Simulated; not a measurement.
Am58+, configuration [Kr] 4f1 (not the ground configuration). Calculated with a radial shooting solver on a logarithmic mesh with Libxc functionals: Dirac Kohn-Sham, exchange-only PBE, spin-unpolarised, spherical densities, finite nucleus; open shells fill j = l - 1/2 first; Fermi nuclear charge, rms radius 5.9048 fm.

Unscreened Slater integrals over Kohn-Sham orbitals (cm^-1). Large and small components are both included. Empty in this configuration: 4f7/2.

| integral | value |
|---|---|
| F0(4f5/2,4f5/2) | 755120 |
| F2(4f5/2,4f5/2) | 410690 |
| F4(4f5/2,4f5/2) | 271020 |
| F0(4f5/2,4p3/2) | 692160 |
| F2(4f5/2,4p3/2) | 340060 |
| G2(4f5/2,4p3/2) | 241790 |
| G4(4f5/2,4p3/2) | 183600 |
| F0(4f5/2,4p1/2) | 730020 |
| G2(4f5/2,4p1/2) | 296860 |
| F0(4f5/2,4s1/2) | 722800 |
| G3(4f5/2,4s1/2) | 242600 |
| F0(4f5/2,4f7/2) | 750660 |
| F2(4f5/2,4f7/2) | 409110 |
| F4(4f5/2,4f7/2) | 270180 |
| G2(4f5/2,4f7/2) | 403400 |
| G4(4f5/2,4f7/2) | 266570 |
| G6(4f5/2,4f7/2) | 196180 |
| F0(4p3/2,4p3/2) | 657830 |
| F2(4p3/2,4p3/2) | 338380 |
| F0(4p3/2,4p1/2) | 686550 |
| G2(4p3/2,4p1/2) | 330640 |
| F0(4p3/2,4s1/2) | 680470 |
| G1(4p3/2,4s1/2) | 443230 |
| F0(4p3/2,4f7/2) | 688870 |
| F2(4p3/2,4f7/2) | 340910 |
| G2(4p3/2,4f7/2) | 245320 |
| G4(4p3/2,4f7/2) | 186110 |
| F0(4p1/2,4p1/2) | 721990 |
| F0(4p1/2,4s1/2) | 714070 |
| G1(4p1/2,4s1/2) | 469490 |
| F0(4p1/2,4f7/2) | 726060 |
| G4(4p1/2,4f7/2) | 218660 |
| F0(4s1/2,4s1/2) | 707210 |
| F0(4s1/2,4f7/2) | 719030 |
| G3(4s1/2,4f7/2) | 244500 |
| F0(4f7/2,4f7/2) | 746310 |
| F2(4f7/2,4f7/2) | 407690 |
| F4(4f7/2,4f7/2) | 269480 |
| F6(4f7/2,4f7/2) | 198350 |

Time and hardware: the run behind this needed 0.09 s of wall time on one thread (processor not recorded).
